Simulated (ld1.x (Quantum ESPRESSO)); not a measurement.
# Building the TM potential for Fr (Z = 87) (PBEsol, scalar-relativistic).

Fr (Z = 87), norm-conserving Troullier–Martins (Kleinman–Bylander form), made with ld1.x (Quantum ESPRESSO) 7.5 (PBEsol, scalar-relativistic). Core [Xe] 4f14 5d10, reference 6s2 6p6 6d0 7s0 7p0 (charge +1). Waves: 6s (bound): rc 1.95 bohr; 6p (bound): rc 2.55 bohr; 6d (bound, empty): rc 3.20 bohr. Local part: the d channel. Core correction: Bessel-smoothed model core inside 1.95 bohr.

All-electron outer shells of the reference configuration (PBEsol, scalar-relativistic, ld1.x):

| shell | level (eV) | outermost node (bohr) | outermost maximum (bohr) |
| --- | --- | --- | --- |
| 5d | -62.91 | 0.47 | 0.90 |
| 6s | -33.81 | 0.88 | 1.58 |
| 6p | -17.45 | 1.01 | 1.93 |
| 7s | -5.84 | 2.10 | 4.14 |
| 6d | -3.99 | 1.28 | 3.23 |
| 7p | -3.26 | 2.70 | 5.59 |

Question: Does the generator finish with these settings?

Answer: Yes, a potential is produced.

Question: Estimate the cutoffs (Ry, on a coarse ladder) from which the occupation-weighted sum of valence levels, in a spherical-Bessel basis at the reference potential, stays within 10 and 1 mRy of its value at 400 Ry.

Answer: 35 Ry and 60 Ry.

Question: What does a ghost test show?

Answer: No extra level below or beside the all-electron valence levels (s, p, d, f tested).

Question: Which valence shell sets the plane-wave cutoff?

Answer: 6s: its level needs 45 Ry to come within 1 mRy, against 18 Ry for 6p.

Question: Tests: 6s2 6p6 6d0 7s1 7p0; 6s2 6p6 6d0 7s0.5 7p0; 6s2 6p6 6d0 7s0 7p1; 6s2 6p6 6d0.5 7s0.5 7p0; 6s1 6p6 6d0 7s1 7p0; 6s2 6p6 6d1 7s0 7p0; 6s2 6p5 6d0 7s1 7p0. Which has the largest error in its energy relative to the reference configuration, and how large is it?

Answer: 6s1 6p6 6d0 7s1 7p0, with +339 meV (all-electron minus pseudo) on +29.42 eV.

Cost: the run behind this took 1.6 s on one thread (processor not recorded).
